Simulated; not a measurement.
Results of a calculation; reference values are marked as such.
Q: All-electron atom: Rf in [Rn] 5f14 6d(up 1.75, down 0.25) 7s2 (fractional occupations, a model configuration). Code: a radial shooting solver on a logarithmic mesh with Libxc functionals. Model: scalar-relativistic Kohn-Sham, PBEsol, spin-polarised, spherical densities, finite nucleus; Fermi nuclear charge, rms radius 5.95 fm (estimated from 0.836 A^(1/3) + 0.57 fm). Some entries of the table are withheld. Estimate them.

orbital  occ.  eigenvalue (eV)  <r> (bohr)  <1/r> (bohr^-1)
1s down     1        -157596.4     0.01124            156.2
1s up       1        -157596.4     0.01124            156.2
2s up       1        -30969.73     0.04713            36.91
2s down     1        -30969.71     0.04713            36.91
2p up       3        -24408.82     0.04577            28.35
2p down     3        -24408.80     0.04577            28.35
3s up       1        -8115.419      0.1222            13.39
3s down     1        -8115.416      0.1222            13.39
3p up       3        -6342.386      0.1295            11.04
3p down     3        -6342.384      0.1295            11.04
3d up       5        -5089.064      0.1187            10.07
3d down     5        -5089.055      0.1187            10.07
4s up       1        -2210.984      0.2616            5.874
4s down     1        -2210.972      0.2616            5.874
4p up       3        -1635.030      0.2876            4.962
4p down     3        -1635.019      0.2876            4.962
4d up       5        -1157.443      0.2970            4.466
4d down     5        -1157.429      0.2970            4.466
4f up       7        -687.0072      0.2851            4.123
4f down     7        -686.9954      0.2851            4.123
5s up       1        -523.5627      0.5251            2.746
5s down     1        -523.5355      0.5252            2.746
5p up       3        -336.2681      0.5997            2.304
5p down     3        -336.2475      0.5997            2.304
5d up       5        -169.3209      0.6881            1.943
5d down     5        -169.3011      0.6880            1.943
6s up       1         -77.2309       1.142            1.171
6s down     1         -77.0222       1.140            1.173
6p up       3              (1)       1.463              (2)
6p down     3              (3)       1.457              (4)
5f up       7         -17.4637      0.9441            1.404
5f down     7         -17.3420      0.9402            1.408
7s up       1          -6.1586         (5)           0.3856
7s down     1          -5.4240         (6)           0.3785
6d up    1.75          -2.4704       2.788           0.4721
6d down  0.25          -1.7348       2.890           0.4632

A: 
(1) 6p up eigenvalue (eV): -33.6147
(2) 6p up <1/r> (bohr^-1): 0.8859
(3) 6p down eigenvalue (eV): -33.1453
(4) 6p down <1/r> (bohr^-1): 0.8903
(5) 7s up <r> (bohr): 3.246
(6) 7s down <r> (bohr): 3.311

Time and hardware: the run behind this needed 0.44 s on one thread (processor not recorded).
